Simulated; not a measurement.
One geometry of IrH(CO)4 (C4HIrO4), several levels of theory.

```yaml
crystal:
  periodic: [false, false, false]
  atoms:
    - {symbol: Ir, position_ang: [-0.000730, 0.000357, 0.138122]}
    - {symbol: H, position_ang: [-0.007907, 0.004163, 1.780414]}
    - {symbol: C, position_ang: [0.006900, -0.002111, -1.842506]}
    - {symbol: O, position_ang: [0.010959, -0.002467, -2.995455]}
    - {symbol: C, position_ang: [1.930036, -0.018837, 0.389574]}
    - {symbol: O, position_ang: [3.066927, -0.030525, 0.605787]}
    - {symbol: C, position_ang: [-0.951618, 1.682870, 0.373221]}
    - {symbol: O, position_ang: [-1.511941, 2.674309, 0.579390]}
    - {symbol: C, position_ang: [-0.982291, -1.663751, 0.380425]}
    - {symbol: O, position_ang: [-1.560335, -2.643997, 0.591029]}
basis:
  gaussian: {orbitals: def2-TZVPD, initial_orbitals: start.molden}
hamiltonian: {xc: pbe, dispersion: d4}
scf: {omitted_lower_state_checks: [starts]}
output: {orbitals: {seedname: orbitals}}
```

The file start.molden holds the orbitals of an earlier run on this structure, at another level or in another basis.

```sh
$ dft run in.yaml --threads 4 --pin off --events-out ev --progress --plain --max-ram 8704MiB
```

Shortened log:

```
Functional definition: PBE
1863 factors; their error is unknown
mean field evaluation 1: about -15188.3047 eV, gradient 1.5e1 eV
mean field evaluation 2: about -15188.6200 eV, gradient 3.6e-1 eV
mean field evaluation 4: about -15188.6190 eV, gradient 2.2e-1 eV
mean field -15188.61904286 eV, -558.1714546093 hartree, gradient 6.7e-5 eV, S^2 0.000000; 0 other end points of the search recorded, 0 dependent functions left out
reference -15188.61912903 eV, -558.1714577762 hartree; 37, 37 occupied and 323, 323 virtual orbitals, 1863 factors
Total energy: -15188.94656025 eV, -558.1834906513 hartree
Checks for a lower state left out: starts
```

Run time 6 s (4 threads of Intel Xeon Platinum 8259CL on a shared host), peak host memory 0.68 GiB.

As the first input, with `gaussian: {orbitals: def2-TZVP, initial_orbitals: start.molden}`, `hamiltonian: {xc: {name: r2SCANh}, dispersion: d4}` (abridged; 8 s):

```
Functional definition: r2SCANh
mean field -15193.58341890 eV, -558.3538920639 hartree, gradient 1.4e-5 eV, S^2 0.000000
Total energy: -15193.67389041 eV, -558.3572168304 hartree
Checks for a lower state left out: starts
```

First input, but with `gaussian: {orbitals: def2-TZVP, initial_orbitals: start.molden}`, `hamiltonian: {xc: pbe}`, `correlation: {method: rpa}` and without the key `output` (abridged; 10 s):

```
Functional definition: PBE
mean field -15188.55959270 eV, -558.1692698564 hartree, gradient 5.6e-6 eV, S^2 0.000000
8 core orbitals not correlated: weight in the atoms' cores, before any rotation towards them, 1.000 or more for the frozen orbitals, at most 0.000 for the correlated occupied ones
Total energy: -15184.58333554 eV, -558.0231451009 hartree
Checks for a lower state left out: starts
```

As the first input, with `gaussian: {orbitals: def2-TZVP, initial_orbitals: start.molden}`, `hamiltonian: {xc: {name: CAM-B3LYP}, dispersion: d4}` (abridged; 7 s):

```
Functional definition: CAM-B3LYP
mean field -15193.32188370 eV, -558.3442808224 hartree, gradient 1.0e-5 eV, S^2 0.000000
Total energy: -15193.61434502 eV, -558.3550285780 hartree
Checks for a lower state left out: starts
```

The first input with `gaussian: {orbitals: def2-TZVP, initial_orbitals: start.molden}`, `hamiltonian: {xc: {name: B3LYP}, dispersion: d4}` (abridged; 5.5 s):

```
Functional definition: B3LYP
mean field -15200.61089538 eV, -558.6121470611 hartree, gradient 1.9e-5 eV, S^2 0.000000
Total energy: -15201.14006159 eV, -558.6315935605 hartree
Checks for a lower state left out: starts
```

The first input with `gaussian: {orbitals: def2-TZVP, initial_orbitals: start.molden}`, `hamiltonian: {xc: {name: B97M-V}}`, `output: {forces: true, orbitals: {seedname: orbitals}}` (abridged; 13 s):

```
Functional definition: B97M-V
mean field -15196.88438749 eV, -558.4752004222 hartree, gradient 2.3e-5 eV, S^2 0.000000
Total energy: -15196.88444737 eV, -558.4752026225 hartree
Atom 0 force    -0.000285    -0.000173     0.257991 eV/Å
Atom 1 force     0.001088    -0.001180    -0.185940 eV/Å
Atom 2 force     0.007435    -0.000839    -1.945580 eV/Å
Atom 3 force    -0.007196    -0.000014     2.068100 eV/Å
Atom 4 force     1.885884    -0.020477     0.287704 eV/Å
Atom 5 force    -1.949559     0.020888    -0.353308 eV/Å
Atom 6 force    -0.929384     1.645804     0.271598 eV/Å
Atom 7 force     0.959518    -1.698327    -0.335369 eV/Å
Atom 8 force    -0.957263    -1.625590     0.278092 eV/Å
Atom 9 force     0.989764     1.679908    -0.343289 eV/Å
Dipole moment:     0.000804    -0.000717    -0.145706 e Å
Checks for a lower state left out: starts
```

The first input with `gaussian: {orbitals: def2-SVP, initial_orbitals: start.molden}` (abridged; 2 s):

```
Functional definition: PBE
mean field -15173.57196335 eV, -557.6184846366 hartree, gradient 4.4e-5 eV, S^2 0.000000
Total energy: -15173.89943363 eV, -557.6305189474 hartree
Checks for a lower state left out: starts
```

Geometry: PBE-D4/def2-SVP.

In the def2 sets Ir takes a core potential; there is no spin–orbit coupling. B3LYP takes the VWN-RPA correlation. Correlated methods freeze 8 core orbitals; core or outer-core shells of Ir are correlated, in sets that lack core-valence functions.
